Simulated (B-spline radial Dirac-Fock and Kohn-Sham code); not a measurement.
# Radiative decay of the K hole in Db⁵⁺

System: dubnium as Db⁵⁺, configuration [Rn] 5f14 (predicted ground configuration).

Input file task.json (cfg lists n, l and occupation; rrms is the nuclear radius in fm):

```json
{"items": [{
  "Z": 105,
  "q": 5,
  "cfg": [[1, 0, 2], [2, 0, 2], [2, 1, 6], [3, 0, 2], [3, 1, 6], [3, 2, 10], [4, 0, 2], [4, 1, 6], [4, 2, 10], [4, 3, 14], [5, 0, 2], [5, 1, 6], [5, 2, 10], [5, 3, 14], [6, 0, 2], [6, 1, 6]],
  "A": 268,
  "rrms": 5.9599,
  "do": ["binding", "quiet", "decay"],
  "holes": ["K", "L1", "L2", "L3", "M1", "M2", "M3", "M4", "M5", "N1", "N2", "N3", "N4", "N5", "N6", "N7"]
}]}
```

Run with: `python xray_run.py task.json out`

Model: a relativistic independent-particle model: LDA orbitals of the hole state, radiative multipoles to third order, Auger rates from the Coulomb interaction with a continuum orbital, Dirac-Fock energies. Program: a radial finite-basis atomic code.

```
 line  multipole  energy (eV)  width (meV)  share (%)
 K-L1         M1     128839.6          498      0.325
  Kα2         E1     129858.1        47300       30.9
  Kα1         E1     137333.9        70300       45.9
 K-M1         M1     152268.8          161      0.105
  Kβ3         E1     152737.5         8150       5.32
  Kβ1         E1     154531.1        16700       10.9
Kβ5''         E2     155244.4          384      0.251
 Kβ5'         E2     155571.4          400      0.261
 K-N1         M1     158369.4         49.4     0.0322
Kβ2''         E1     158590.6         2100       1.37
 Kβ2'         E1     159091.9         4620       3.02
 K-N4         E2     159435.2          124     0.0811
 K-N5         E2     159521.4          131     0.0853
 K-O2         E1     160247.4          570      0.372
 K-O3         E1     160380.3         1250      0.815
 K-O4         E2     160520.7         30.8     0.0201
 K-O5         E2     160540.4         32.0     0.0209
 K-P2         E1     160672.3          110     0.0717
 K-P3         E1     160697.6          222      0.145
```

The listed lines hold 100.0 % of the radiative rate. The radiative width is 153 eV in the length form and 157 eV in the velocity form; the two differ because the transition energies are not eigenvalue differences of the potential that gave the orbitals. Kα2/Kα1 is 0.673 and Kβ/Kα is 0.298.

Values without a named source are computed, but for edge energies of neutral atoms, which are taken from tables.
